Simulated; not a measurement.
The numbers below are computed, except where a source is named.
Trend from Hf+ to Rn+: ionisation energy by Delta-SCF between NIST ground configurations, and size. Level of theory: scalar-relativistic Kohn-Sham, PBE, spin-polarised, spherical densities, point nucleus; open shells are filled with parallel spins first (spin-orbit coupling, left out, can overturn this in heavy ions) (a radial shooting solver on a logarithmic mesh with Libxc functionals).

species       configuration  configuration of the ion  IE (eV)  NIST (eV)       kind  -e(HOMO) (eV)  r at 0.001 e/bohr^3 (bohr)
Hf+       [Xe] 4f14 5d1 6s2             [Xe] 4f14 5d2   15.078      14.61     theory    10.974 (5d)                        4.58
Ta+       [Xe] 4f14 5d3 6s1             [Xe] 4f14 5d3   15.691       16.2  semi-emp.    11.339 (5d)                        4.33
W+        [Xe] 4f14 5d4 6s1             [Xe] 4f14 5d4   16.490       16.4  semi-emp.    12.748 (5d)                        4.26
Re+       [Xe] 4f14 5d5 6s1             [Xe] 4f14 5d5   17.207       16.6  semi-emp.    13.576 (6s)                        4.18
Os+       [Xe] 4f14 5d6 6s1             [Xe] 4f14 5d6   17.718         17  semi-emp.    12.216 (5d)                        4.13
Ir+       [Xe] 4f14 5d7 6s1             [Xe] 4f14 5d7   18.145       17.0  semi-emp.    13.912 (5d)                        4.07
Pt+           [Xe] 4f14 5d9             [Xe] 4f14 5d8   19.442       18.6       exp.    13.980 (5d)                        3.85
Au+          [Xe] 4f14 5d10             [Xe] 4f14 5d9   21.040      20.20       exp.    15.328 (5d)                        3.78
Hg+      [Xe] 4f14 5d10 6s1            [Xe] 4f14 5d10   19.182     18.757       exp.    15.095 (6s)                        3.89
Tl+                    [Hg]        [Xe] 4f14 5d10 6s1   20.551     20.428       exp.    16.309 (6s)                        3.95
Pb+                [Hg] 6p1                      [Hg]   13.633     15.032       exp.    10.195 (6p)                        4.22
Bi+                [Hg] 6p2                  [Hg] 6p1   15.760     16.703       exp.    12.036 (6p)                        4.32
Po+                [Hg] 6p3                  [Hg] 6p2   17.759         19  semi-emp.    13.772 (6p)                        4.33
At+                [Hg] 6p4                  [Hg] 6p3   17.610      17.88  semi-emp.    13.680 (6p)                        4.32
Rn+                [Hg] 6p5                  [Hg] 6p4   19.790       19.0     theory    15.593 (6p)                        4.27

Reference values: NIST Atomic Spectra Database (exp. = measured, semi-emp. = semi-empirical, theory = theoretical value adopted there). Open shells are spherical and high-spin; term and fine-structure splittings are not resolved. Spin-orbit splitting is averaged out at the scalar-relativistic level.

Run times: 30 timed runs behind this needed 0.32 to 0.61 s of wall time each (median 0.39 s), on one thread (processor not recorded).
